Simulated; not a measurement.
`FBC(F)Cl` + `FCO[SiH3]` → `FBOCF` + `FC([SiH3])Cl`  (redistribution)

Program: an electronic-structure code. Geometries: PBE0-D4/def2-TZVP. ΔE: electronic, gas phase. CCSD(T)/CBS adds triple-zeta CCSD(T) − MP2 to the extrapolated MP2 energy (def2 sets, frozen cores). DFT in def2-TZVPP. B3LYP here is the variant with VWN-RPA as its local correlation; programs differ in this. Each species was taken in one conformer, which may not be the lowest.

`FBC(F)Cl`:

```xyz
7

F     1.270    1.350   -0.563
B     0.749    0.466    0.262
C    -0.652   -0.161   -0.103
F    -1.386   -0.569    0.961
Cl   -0.032   -1.596   -1.000
H     1.347    0.129    1.238
H    -1.296    0.381   -0.797
```

`FCO[SiH3]`:

```xyz
9

F     1.111   -1.486   -0.678
C    -0.180   -1.038   -0.855
O    -0.246    0.319   -0.683
Si    0.089    1.090    0.748
H    -0.475   -1.276   -1.879
H    -0.801   -1.574   -0.125
H    -0.476    0.294    1.872
H    -0.570    2.411    0.653
H     1.548    1.259    0.947
```

`FBOCF`:

Cartesian coordinates in Å:
```
F -0.410 2.490 -0.333
B -0.544 1.182 -0.246
O 0.579 0.458 -0.035
C 0.510 -0.916 0.132
F 0.425 -1.203 1.463
H -1.621 0.678 -0.370
H -0.373 -1.337 -0.359
H 1.434 -1.352 -0.252
```

`FC([SiH3])Cl`:

Cartesian coordinates in Å:
```
F 1.914 0.192 -0.084
C 0.679 0.489 0.430
Si -0.694 -0.397 -0.553
Cl 0.607 -0.044 2.128
H 0.581 1.576 0.454
H -0.609 0.032 -1.973
H -1.997 0.007 0.027
H -0.479 -1.856 -0.430
```

Problem. Is it downhill or uphill in electronic energy at CCSD(T)/CBS, and by how much? (Best estimate.)

Solution. Computed: Downhill: ΔE = -39.7 kJ/mol.

Problem. What do these levels give: PBE-D4, B97M-V, B3LYP-D4, BLYP, r2SCANh, BHLYP, CAM-B3LYP, HF/def2-TZVPP, MP2/def2-TZVPP, SCS-MP2/def2-TZVPP, HF/def2-QZVPP, MP2/CBS(def2)? (Best estimate.)

Solution. Computed: PBE-D4 -43.2, B97M-V -38.1, B3LYP-D4 -38.6, BLYP -39.0, r2SCANh -39.2, BHLYP -36.6, CAM-B3LYP -39.3, HF/def2-TZVPP -33.2, MP2/def2-TZVPP -37.4, SCS-MP2/def2-TZVPP -35.9, HF/def2-QZVPP -33.1, MP2/CBS(def2) -38.3 kJ/mol.

Largest T1 diagnostic among the species: 0.013.

In def2-TZVPP, CCSD(T) changes the Hartree–Fock value by −5.6 kJ/mol (the triples alone add −0.8 kJ/mol) and MP2 changes it by −4.2 kJ/mol. At CCSD(T), def2-SVP lies −12.2 kJ/mol from the extrapolated value and def2-TZVPP +0.9 kJ/mol. Leaving LDA and LC-ωPBE aside and taking each functional with its dispersion term where it has one, the values, not all of them listed here, spread over 6.0 kJ/mol, from PBE-D4 to BHLYP-D4. LDA lies −4.6 kJ/mol from PBE without D4.

Wall times of runs on species here (7 to 9 atoms): LC-wPBE/def2-TZVPP single point (4 runs), 2.6 to 4.2 s each; BHLYP-D4/def2-TZVPP single point (4 runs), 3 to 4.6 s each; CCSD(T)/def2-SVP single point (4 runs), 2.7 to 7.5 s each; B97M-V/def2-TZVPP single point (4 runs), 8 to 17 s each; PBE0-D4/def2-TZVP relaxation (4 runs), 21 to 45 s each; PBE0-D4/def2-TZVP vibrational analysis (4 runs), 90 s to 2.9 min each. They ran on 2 threads of various AMD EPYC and Arm Neoverse processors. The hosts were shared, so the times are rough. The program was a development build.
